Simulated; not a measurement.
K2+, 17 electrons, occupied as [Ne] 3s2 3p5 (the NIST ground configuration). Method: scalar-relativistic Kohn-Sham, PW91, spin-polarised, spherical densities, point nucleus; open shells are filled with parallel spins first; computed with a radial shooting solver on a logarithmic mesh with Libxc functionals.

Local quantities along the radius. ELF = 1/(1 + alpha^2) is the electron localisation function; alpha = (tau - tau_W)/tau_unif compares the Pauli kinetic energy density with that of the uniform gas (summed over spins); r v_xc is r times the local exchange-correlation potential of spin up (hartree bohr). tau is taken from the large components.

r (bohr)    ELF    alpha    r v_xc
0.003396  1.000  0.01264  -0.09285
0.004387  1.000  0.01311   -0.1074
0.005622  1.000  0.01383   -0.1252
0.007205  1.000  0.01489   -0.1472
0.009233  1.000  0.01645   -0.1742
0.01193   1.000  0.01886   -0.2079
0.01528   1.000  0.02243   -0.2464
0.01958   0.999  0.02807   -0.2906
0.0251    0.999  0.03748   -0.3395
0.03242   0.997  0.05507   -0.3924
0.04154   0.992  0.08872   -0.4420
0.05324   0.975   0.1615   -0.4845
0.06877   0.895   0.3423   -0.5148
0.08812   0.632   0.7623   -0.5291
0.1129    0.316    1.472   -0.5345
0.1447    0.261    1.683   -0.5560
0.1869    0.483    1.034   -0.6714
0.2395    0.751   0.5755   -0.7980
0.307     0.851   0.4180   -0.8651
0.3934    0.821   0.4666   -0.8491
0.5081    0.457    1.090   -0.7527
0.6512    0.109    2.866   -0.6353
0.8344    0.334    1.412   -0.7880
1.069     0.818   0.4724   -0.9467
1.381     0.877   0.3741   -0.9649
1.77      0.797   0.5053   -0.8451
2.268     0.518   0.9644   -0.6097
2.93      0.124    2.662   -0.4813
3.755     0.009    10.46   -0.4217
4.811     0.000    71.70  -0.01825

On this mesh the ELF has minima near r = 0.13, 0.65 bohr, which separate the shells, and maxima near 0.35 (0.85), 1.4 (0.88).

Self-consistent cycle (total energy in hartree, residual of the potential): 1: -600.010663, 3e+00; 2: -600.656267, 2e+00; 3: -600.969053, 2e-01; 4: -600.970492, 7e-02; 5: -600.970880, 2e-03; 6: -600.970875, 4e-04; 7: -600.970875, 2e-04; 8: -600.970875, 4e-06; 9: -600.970875, 2e-06; 10: -600.970875, 7e-08; 11: -600.970875, 2e-08; 12: -600.970875, 1e-08; 13: -600.970875, 7e-10.

The run behind this needed 0.19 s on one thread (processor not recorded).
